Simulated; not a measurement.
Ideal-gas functions of `FC(F)=CC(F)F` at 500 K and 1 bar, from a frequency run at PBE0-D4/def2-TZVP.

Molar mass 114.04 g/mol, point group Cs (symmetry number 1), electronic degeneracy 1, moments of inertia 93.679, 375.215, 378.697 u Å². Harmonic wavenumbers (cm⁻¹, unscaled): 55, 136, 180, 366, 482, 530, 558, 631, 658, 829, 973, 1090, 1099, 1162, 1253, 1358, 1366, 1450, 1823, 3108, 3246.

Use S(trans) = R[1.5 ln M + 2.5 ln T − 1.1517]; rotational temperatures θ = 24.2544 K / I; S(rot) = R[ln(√π/σ · √(T³/θAθBθC)) + 1.5]; for each mode x = 1.438777 ν̃/T, S = R[x/(eˣ − 1) − ln(1 − e⁻ˣ)] and H = RT x/(eˣ − 1); 1 cm⁻¹ = 0.0119627 kJ/mol; R = 8.31446 J/(mol·K).

Task: By hand: the entropy, in J/(mol·K).

Result: Translation 178.7. Rotation: θ = 0.2589, 0.0646, 0.064 K, giving 123.2. Vibration, mode by mode: 23.65, 16.17, 13.88, 8.26, 6.23, 5.57, 5.22, 4.41, 4.15, 2.81, 2.03, 1.55, 1.52, 1.32, 1.07, 0.83, 0.82, 0.67, 0.27, 0.01, 0.01, in all 100.4. Electronic 0.0. Sum 402.3 J/(mol·K).

Task: By hand: H − E and G − E in kJ/mol, counted from the electronic energy.

Result: Zero-point energy ½ × 22353 × 0.0119627 = 133.7; thermal vibration 25.9; translation, rotation and pV give 4 RT = 16.6. H − E = 176.2 kJ/mol, and G − E = 176.2 − 500 × 402.3/1000 = -25.0 kJ/mol.

Vibration gives 25 % of the entropy, 39.8 J/(mol·K) of it from the modes under 150 cm⁻¹: soft modes count most, and the harmonic formula is weakest for them. The sum counts one conformer and one mirror image; others add a mixing term.

Wall-clock times of runs on this molecule (9 atoms): PBE0-D4/def2-TZVP relaxation, 32 s; PBE0-D4/def2-TZVP vibrational analysis, 2.3 min. They ran on 4 threads of Arm Neoverse V1. The hosts were shared, and the program was a development build.
